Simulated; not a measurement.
Reaction (formal exchange of groups at a C–O bond): `O=COCO` + `[ZnH2]` → `O[CH2][ZnH]` + `O=CO`

Isolated molecules relaxed with PBE0-D4/def2-TZVP; ΔE leaves out vibrations. CCSD(T)/CBS is the MP2 limit (def2-TZVPP, def2-QZVPP) plus CCSD(T) − MP2 in def2-TZVPP, frozen cores. This one scheme is used for every species. Functionals use def2-TZVPP. B3LYP here is the variant with VWN-RPA as its local correlation; programs differ in this. Scalar relativity is left out up to krypton. Each species was taken in one conformer, which may not be the lowest.

```csv
level,ΔE (kcal/mol),difference from CCSD(T)/CBS
PBE-D4,0.3,-0.6
revPBE-D4,0.8,-0.1
B97M-V,4.4,3.5
r2SCANh-D4,2.6,1.7
BHLYP-D4,3.7,2.8
CAM-B3LYP-D4,3.3,2.4
revPBE,-1.8,-2.7
r2SCAN,2.1,1.2
PBE0,1.2,0.3
B3LYP,0.8,-0.1
MP2/def2-SVP,4.5,3.6
CCSD(T)/def2-SVP,5.8,4.9
SCS-MP2/def2-TZVPP,1.8,0.9
MP2/def2-QZVPP,-0.1,-1.0
SCS-MP2/def2-QZVPP,0.8,-0.1
HF/CBS(def2),6.1,5.2
CCSD(T)/CBS,0.9,0
```

Largest T1 diagnostic among the species: 0.016.

The D4 term adds +1.0 kcal/mol with B3LYP and +0.5 kcal/mol with PBE0; it sums over pairs of atoms, weighted by their polarisabilities, and B3LYP, whose exchange is more repulsive, gets the larger term. From BLYP to BHLYP (50 % exact exchange), in def2-TZVPP and without D4, ΔE moves by +4.1 kcal/mol. Leaving LDA and LC-ωPBE aside and taking each functional with its dispersion term where it has one, the values spread over 4.2 kcal/mol, from PBE-D4 to B97M-V. LDA lies +3.7 kcal/mol from PBE without D4.

CCSD(T)/CBS has its own doubt, a few kJ/mol, so smaller differences from it don't rank the levels.

Wall-clock times of runs on species here (3 to 9 atoms): revPBE-D4/def2-TZVPP single point (4 runs), 0.65 to 3.9 s each; PBE0-D4/def2-TZVPP single point (4 runs), 0.75 to 6 s each; B3LYP-D4/def2-TZVPP single point (4 runs), 1.1 to 8.5 s each; CCSD(T)/def2-SVP single point (2 runs), 1.2 to 9.5 s each; MP2/def2-QZVPP single point, 44 s; CCSD(T)/def2-QZVPP single point, 8 min. They ran on 2 threads of various AMD EPYC, Arm Neoverse and Intel Xeon processors (where recorded). Some hosts were shared, and the program was a development build.
